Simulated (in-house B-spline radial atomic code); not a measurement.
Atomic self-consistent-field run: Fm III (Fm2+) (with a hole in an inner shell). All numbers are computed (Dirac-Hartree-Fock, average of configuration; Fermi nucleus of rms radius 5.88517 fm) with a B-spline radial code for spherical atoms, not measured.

Command:
```bash
python run_scf.py task.json out
```
Settings (nuclear radius in fm, mass in u):
```
Z                100
configuration    2s2 2p6 3s2 3p6 3d10 4s2 4p6 4d10 4f14 5s2 5p6 5d10 5f12 6s2 6p6 7s2
hamiltonian      dirac
method           hf
spin_polarised   False
nucleus          fermi
rms_radius       5.88517
atomic_mass      257.09511
speed_of_light   137.035999084
```

Output (hartree, bohr):
```
 radial grid: 80 intervals, B-splines of order 8, outer radius 60 bohr

 iter        energy (Eh)    residual
    1      -24273.763477    2.49e+00
    2      -24278.038635    5.56e-01
    3      -24287.166055    6.77e-02
    4      -24287.264336    2.03e-02
    5      -24287.276417    3.28e-03
    6      -24287.276792    1.13e-03
    7      -24287.276820    2.99e-04
    8      -24287.276824    1.92e-04
    9      -24287.276825    1.74e-05
   10      -24287.276825    3.81e-06
   11      -24287.276825    1.33e-07

 total energy                    -24287.27682
 kinetic                           29485.3978
 electron-nucleus                 -65300.7205
 electron-electron                 11528.0459

 first-order corrections (not in the total)
   Gaunt                            20.0989
   retardation                      -2.0883
   frequency dependence             -0.1094
   self-energy                      13.3703
   Uehling                          -3.2427
   Wichmann-Kroll                    0.1879
   recoil                            0.0341

 orbital      occ     eigenvalue          <r>       <r^2>       <1/r>     <1/r^3>       <r^4>       r_max    small
 2s1/2      2.000     -1061.0238    0.0486501  0.00288122     37.8621           - 1.50863e-05     0.04193  3.85e-02
 2p1/2      2.000     -1039.9841    0.0384867  0.00190478     38.1618           - 8.07022e-06     0.02872  3.89e-02
 2p3/2      4.000      -808.5584    0.0498815  0.00303604     25.6173     50813.4 1.81849e-05     0.03877  3.16e-02
 3s1/2      2.000      -281.3362     0.126783   0.0185757     13.6665           - 0.000527377      0.1184  1.35e-02
 3p1/2      2.000      -268.2446     0.117627   0.0162946     13.6568           - 0.000427713      0.1081  1.35e-02
 3p3/2      4.000      -213.0718     0.137874   0.0221489     10.3273     13235.1 0.000770526      0.1277  1.14e-02
 3d3/2      4.000      -188.6134     0.118095   0.0163808     10.2375     2409.11  0.00047361     0.09732  1.13e-02
 3d5/2      6.000      -177.9075     0.124015   0.0179376     9.62001     1737.06 0.000557817      0.1025  1.07e-02
 4s1/2      2.000       -78.3626     0.272666   0.0840805     5.86512           -    0.010097      0.2619  5.06e-03
 4p1/2      2.000       -71.6149     0.267955   0.0818785     5.78775           -   0.0097958      0.2555  4.99e-03
 4p3/2      4.000       -56.3357     0.305218     0.10589     4.67639     3718.78   0.0162687      0.2917  4.21e-03
 4d3/2      4.000       -44.5218     0.298111    0.102378     4.50764     650.923   0.0160143      0.2779  3.99e-03
 4d5/2      6.000       -41.7373     0.309079    0.109817     4.28982     455.525   0.0183513      0.2882  3.80e-03
 4f5/2      6.000       -25.9535     0.291264   0.0983715     4.04522     118.526   0.0166623        0.24  3.43e-03
 4f7/2      8.000       -25.1790     0.296478    0.101768     3.96367     109.343   0.0177625      0.2444  3.35e-03
 5s1/2      2.000       -19.6030     0.555134    0.344515     2.64369           -    0.165629      0.5316  1.73e-03
 5p1/2      2.000       -16.5849     0.568078    0.362462      2.5464           -    0.186673      0.5388  1.64e-03
 5p3/2      4.000       -12.5965     0.644811     0.46667     2.12881     939.116    0.310035      0.6092  1.35e-03
 5d3/2      4.000        -7.7750     0.701313    0.558512     1.91298       141.8    0.468757      0.6416  1.13e-03
 5d5/2      6.000        -7.1481     0.728313    0.602128     1.82538     97.0454    0.545582      0.6646  1.05e-03
 5f5/2      5.143        -1.6892     0.953049     1.07977     1.37504     15.4206     2.18614      0.7668  6.37e-04
 5f7/2      6.857        -1.5895      0.97969     1.14372     1.33673     13.8121     2.48264      0.7826  6.07e-04
 6s1/2      2.000        -3.7541      1.20948     1.63451     1.11826           -     3.83125        1.11  4.37e-04
 6p1/2      2.000        -2.6911      1.31286     1.93658     1.02079           -     5.53279       1.182  3.72e-04
 6p3/2      4.000        -1.9660      1.55326      2.7129    0.832436     148.307     10.9951       1.378  2.62e-04
 7s1/2      2.000        -0.7906      3.03878     10.2718    0.413271           -     151.352       2.727  6.68e-05
```

Run time, properties included: 2.2 s on 1 thread of Arm Neoverse V1, with other jobs on the host.

For the Dirac Hamiltonian the kinetic term is c α·p + (β - 1)c².
